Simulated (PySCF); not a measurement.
Match each property card to its molecule.

Structures:
1. `CO[C@@H]1CC[C@@H](C)[SiH2]1`
2. `C[C@H](C(F)(F)F)C(C)C`
3. `CCS(=O)(=O)OC`
4. `C#[C][GeH2][NH2]`

Card P (geometry PBE0-D3(BJ)/def2-SVP):
* Rotational constants A, B, C: 3.705, 1.002, 0.838 GHz
* Static isotropic polarisability (CAM-B3LYP/def2-SVPD): 101.8 au
* Lowest singlet excitation (TDDFT CAM-B3LYP/def2-SVPD): 6.98 eV (178 nm, f = 0.006)
* Lowest triplet excitation (Tamm–Dancoff) (TDA CAM-B3LYP/def2-SVPD): 6.65 eV
* Point group: C1

Card Q (geometry PBE0-D3(BJ)/def2-SVP):
- Rotational constants A, B, C: 11.942, 2.877, 2.422 GHz
- Static isotropic polarisability (CAM-B3LYP/def2-SVPD): 60.7 au
- Vertical ionisation energy (ΔSCF CAM-B3LYP/def2-SVPD): 9.93 eV
- Strongest line among the 10 lowest singlet transitions (TDDFT CAM-B3LYP/def2-SVPD): S8 at 7.95 eV (156 nm, f = 0.077)
- Point group: Cs
- Lowest triplet excitation (Tamm–Dancoff) (TDA CAM-B3LYP/def2-SVPD): 4.96 eV
- 13C chemical shifts (computed TMS as zero) by class (GIAO PBE0/pcSseg-1): 100.6 (1 C), 89.6 (1 C) ppm

Card R (geometry PBE0-D3(BJ)/def2-SVP):
* Rotational constants A, B, C: 2.373, 1.135, 1.078 GHz
* Static isotropic polarisability (CAM-B3LYP/def2-SVPD): 75.1 au
* Strongest line among the 10 lowest singlet transitions (TDDFT CAM-B3LYP/def2-SVPD): S3 at 9.33 eV (133 nm, f = 0.049)
* Vertical ionisation energy (ΔSCF CAM-B3LYP/def2-SVPD): 11.66 eV
* Isotropic shieldings of nuclei other than C and H, by class (GIAO PBE0/pcSseg-1): 265 (3 F) ppm
* Dipole moment (CAM-B3LYP/def2-SVPD): 2.46 D
* Lowest triplet excitation (Tamm–Dancoff) (TDA CAM-B3LYP/def2-SVPD): 8.79 eV

Card S (geometry PBE0-D3(BJ)/def2-SVP):
* Rotational constants A, B, C: 2.928, 2.049, 1.673 GHz
* Static isotropic polarisability (CAM-B3LYP/def2-SVPD): 67.8 au
* Vertical ionisation energy (ΔSCF CAM-B3LYP/def2-SVPD): 11.31 eV
* Isotropic shieldings of nuclei other than C and H, by class (GIAO KT2/pcSseg-1): 93 (2 O), 163 (1 O), 193 (1 S) ppm
* 13C chemical shifts (computed TMS as zero) by class (GIAO KT2/pcSseg-1): 54.5 (1 C), 47.9 (1 C), 10.6 (1 C) ppm
* HOMO energy (CAM-B3LYP/def2-SVPD): -10.48 eV

Species are written as SMILES; each is one conformer at its optimised geometry, gas phase, non-relativistic unless stated. Electronic properties by PySCF. NMR classes are plain means over equivalent atoms (diastereotopic ones count apart unless rotation or inversion swaps them), as if these changed places fast.

**Question.** Which card belongs to which structure?

**Answer.** P = 1, Q = 4, R = 2, S = 3. What ties each card to its structure:
- 1 (card P), C6H14OSi, monoisotopic mass 130.1 u, 8 heavy atoms: an asymmetric top with C = 0.838 GHz, the lowest such constant on the cards; polarisability 101.8 au for 72 electrons, the largest shown.
- 2 (card R), C6H11F3, monoisotopic mass 140.1 u, 9 heavy atoms: an asymmetric top with C = 1.078 GHz; polarisability 75.1 au for 74 electrons; dipole 2.46 D.
- 3 (card S), C3H8O3S, monoisotopic mass 124.0 u, 7 heavy atoms: 3 C in 3 classes; the least shielded carbon (54.5 ppm) is a methoxy carbon; an asymmetric top with C = 1.673 GHz; polarisability 67.8 au for 66 electrons.
- 4 (card Q), C2H5GeN, monoisotopic mass 117.0 u, 4 heavy atoms: 2 C in 2 classes; point group Cs; the least shielded carbon (100.6 ppm) is a terminal alkyne carbon; an asymmetric top with C = 2.422 GHz, the highest such constant on the cards; polarisability 60.7 au for 56 electrons, the smallest shown. NMR values of atoms bound to Ge lack the spin–orbit term that these neighbours bring.

Wall-clock times: KT2/pcSseg-1 NMR shielding (15 atoms), 24 s; PBE0/pcSseg-1 NMR shielding (2 runs, 9 to 20 atoms), 21 to 39 s each; PBE0-D3(BJ)/def2-SVP geometry optimisation (4 runs, 9 to 22 atoms), 52 s to 2.4 min each; TDDFT CAM-B3LYP/def2-SVPD (4 runs, 9 to 22 atoms), 2.1 to 9.9 min each. They ran on one thread of Arm Neoverse N1 or Arm Neoverse V1 (where recorded). The times give a sense of scale, and aren't a controlled comparison. Some hosts were shared, so the times are rough.
